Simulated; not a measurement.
This geometry of CH$_{6}$BClS (10 atoms, charge 0, multiplicity 1) is a first-order saddle point.

The calculation used RKS PBE/def2-SVP.

```xyz
10
Properties=species:S:1:pos:R:3
B 0.024 0.435 0.044
Cl -0.072 -0.583 2.011
C 1.388 0.052 -0.645
H 1.425 -1.024 -0.908
H 1.471 0.621 -1.598
H 2.284 0.290 -0.036
H -1.059 0.131 -0.412
S -0.144 2.214 0.832
H 1.180 2.430 1.088
H -0.212 0.911 1.975
```

(1) Which two structures does it join? (They come from a converged band through this point; their orientation in space is the band's.)

(2) How far does it lie above each of them?

## Answers

(1) Bonds broken: B1–Cl2, S8–H10. Bonds formed: Cl2–H10. CH6BClS becomes CH5BS + ClH.

Image 0:

```xyz
10
Properties=species:S:1:pos:R:3
B 0.131 0.093 0.220
Cl 0.218 -0.829 1.814
C 1.413 -0.010 -0.722
H 1.456 -1.048 -1.118
H 1.366 0.663 -1.604
H 2.374 0.164 -0.193
H -0.978 0.052 -0.297
S 0.047 2.161 0.787
H 1.102 2.207 1.655
H -0.845 2.024 1.811
```

Image 8:

```xyz
10
Properties=species:S:1:pos:R:3
B 0.105 0.909 -0.366
Cl -0.374 -0.933 2.682
C 1.420 0.157 -0.749
H 1.360 -0.856 -0.289
H 1.474 -0.020 -1.844
H 2.361 0.630 -0.407
H -0.981 0.592 -0.814
S -0.017 2.290 0.788
H 1.304 2.408 1.119
H -0.369 0.299 2.233
```

(2) 0.54 eV above the first and 0.40 eV above the second. This is the barrier of this one path; another mechanism may lie lower. The orbitals stay closed-shell, which can raise the energy where a bond breaks towards radicals; this wasn't checked here.

The run took 3 min on 2 threads of Intel(R) Xeon(R) Platinum 8259CL CPU @ 2.50GHz (Skylake/Cascade Lake), on a shared host, peak memory 0.16 GiB.
